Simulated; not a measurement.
Sg3+, 103 electrons, occupied as [Rn] 5f14 6d3. All-electron calculation, Dirac Kohn-Sham, BLYP, spin-unpolarised, spherical densities, finite nucleus; open shells fill j = l - 1/2 first; Fermi nuclear charge, rms radius 5.97 fm (estimated from 0.836 A^(1/3) + 0.57 fm). Program: a radial shooting solver on a logarithmic mesh with Libxc functionals.

Normalised radial functions P(r) = r R(r) (large component), r in bohr:

```
   r/bohr * 6s1/2, o 5f7/2 (the largest magnitude, 1.17, reaches the edge; | marks zero, & curves that meet)
0.0008803                             o  *
 0.001033                             o  *
 0.001203                             o  *
   0.0014                             o  *
 0.001643                             o  *
 0.001913                             o   *
 0.002227                             o   *
 0.002613                             o   *
 0.003042                             o   *
 0.003542                             o   *
 0.004156                             o   *
 0.004838                             o   *
 0.005632                             o  *
  0.00661                             o  *
 0.007695                             o *
 0.008958                             o *
  0.01051                             o*
  0.01224                             &
  0.01425                           * o
  0.01672                          *  o
  0.01946                         *   o
  0.02266                        *    o
  0.02659                       *     o
  0.03096                       *     o
  0.03604                        *    |o
  0.04229                          *  |o
  0.04923                             * o
  0.05731                             | o*
  0.06726                             |  o  *
   0.0783                             |    o  *
  0.09115                             |      o*
    0.107                             |    *   o
   0.1245                             |*         o
    0.145                         *   |            o
   0.1701                    *        |              o
   0.1981                  *          |              o
   0.2306                    *        |            o
   0.2706                           * |        o
    0.315                             |  o  *
   0.3667                        o    |            *
   0.4303                o            |              *
    0.501         o                   |          *
   0.5832    o                        |*
   0.6844  o               *          |
   0.7968   o    *                    |
   0.9276   * o                       |
    1.089   *     o                   |
    1.267       *      o              |
    1.475             *    o          |
    1.731                   *  o      |
    2.015                        *o   |
    2.346                          &  |
    2.753                            &|
    3.205                            o*
    3.731                             &
    4.379                             &
    5.098                             &
    5.935                             &
    6.964                             &
    8.108                             &
```

6s1/2: eigenvalue -116.76 eV, 5 radial nodes at r = 0.0116, 0.0498, 0.129, 0.281, 0.591 bohr, <r> = 1.08 bohr, 90 % of the charge inside 1.53 bohr. 5f7/2: eigenvalue -54.452 eV, 1 radial node at r = 0.335 bohr, <r> = 0.875 bohr, 90 % of the charge inside 1.36 bohr.

Run time: the calculation behind this needed 0.28 s on one thread (processor not recorded).
